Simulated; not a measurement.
The numbers below are computed, except where a source is named.
Isoelectronic series with 87 electrons, each ion in its NIST ground configuration. Level of theory: Dirac Kohn-Sham, PBEsol, spin-unpolarised, spherical densities, finite nucleus; open shells fill j = l - 1/2 first; Fermi nuclear charge, rms radius of each element as measured or else 0.836 A^(1/3) + 0.57 fm (a radial shooting solver on a logarithmic mesh with Libxc functionals). Total energies (hartree) and mean radii <r> (bohr) (* marks an orbital that is empty in some or all of the ions):

| ion | configuration | E (hartree) | 7s1/2* | 6p3/2* | 6p1/2* | 6s1/2 |
|---|---|---|---|---|---|---|
| Fr | [Rn] 7s1 | -24312.1751 | 5.493 | 2.352 | 2.054 | 1.766 |
| Ac2+ | [Rn] 7s1 | -25766.3613 | 3.693 | 2.007 | 1.789 | 1.596 |
| Pa4+ | [Rn] 5f1 | -27277.2020 | 3.098 | 1.821 | 1.632 | 1.481 |
| Np6+ | [Rn] 5f1 | -28846.1805 | 2.664 | 1.645 | 1.481 | 1.366 |
| Am8+ | [Hg] 5f3 6p4 | -30474.0365 | 2.398 | 1.534 | 1.383 | 1.287 |
| Bk10+ | [Hg] 5f5 6p2 | -32166.3321 | 2.194 | 1.441 | 1.298 | 1.217 |
| Es12+ | [Hg] 5f5 6p2 | -33922.7088 | 2.005 | 1.343 | 1.209 | 1.141 |
| Md14+ | [Hg] 5f6 6p1 | -35745.4478 | 1.857 | 1.265 | 1.137 | 1.079 |
| Lr16+ | [Hg] 5f7 | -37637.7326 | 1.731 | 1.197 | 1.073 | 1.023 |

Time and hardware: 9 timed runs behind this took 0.24 to 0.26 s of wall time each (median 0.26 s), on one thread (processor not recorded).
